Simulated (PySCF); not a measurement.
H6BP, triplet, at the geometry of the source list (a higher spin typed on purpose: for a closed-shell molecule this is an excited state); PySCF with PBE0/6-31+G*, TDA.

A correct input:

Input for PySCF:
```python
from pyscf import gto, scf, dft, tdscf

mol = gto.Mole()
mol.atom = '''
    B     0.366000    0.855800    0.595200
    H     1.499000    0.594000    0.854200
    H     0.247700    1.793400   -0.131500
    H    -0.351700    0.886500    1.546800
    P    -0.259700   -0.623800   -0.429600
    H     0.342300   -0.962100   -1.634700
    H    -1.566100   -0.638600   -0.901000
    H    -0.277300   -1.905200    0.100500
'''
mol.basis = '6-31+g*'
mol.charge = 0
mol.spin = 2
mol.verbose = 4
mol.build()

mf = dft.UKS(mol)
mf.xc = 'pbe0'
mf.kernel()
td = mf.TDA()
td.nstates = 5
td.kernel()
td.analyze()
```

It converges to -369.29944 Eh.

Edit:
```diff
 mf.kernel()
-td = mf.TDA()
+td = mf.TDDFT_TDA()
 td.nstates = 5
```

Task: Predict the outcome of the edited job.

Result: The class name is misspelt. The run stops with an error: `AttributeError: 'UKS' object has no attribute 'TDDFT_TDA'`.

Edit:
```diff
 td.nstates = 5
+td.analyze()
 td.kernel()
-td.analyze()
```

Task: Predict the outcome of the edited job.

Result: td.analyze() was called ahead of td.kernel(). The run stops with an error: `TypeError: unsupported operand type(s) for *: 'NoneType' and 'float'`.

Edit:
```diff
 td = mf.TDA()
-td.nstates = 5
+td.nstate = 5
 td.kernel()
```

Task: What happens when this is run?

Result: td.nstate is no attribute, so the default of three states ran. The run ends without an error and gives excitation energies of 0.24, 0.29, 0.46 eV, where the correct input gives 0.24, 0.29, 0.46, 0.55, 0.55 eV.
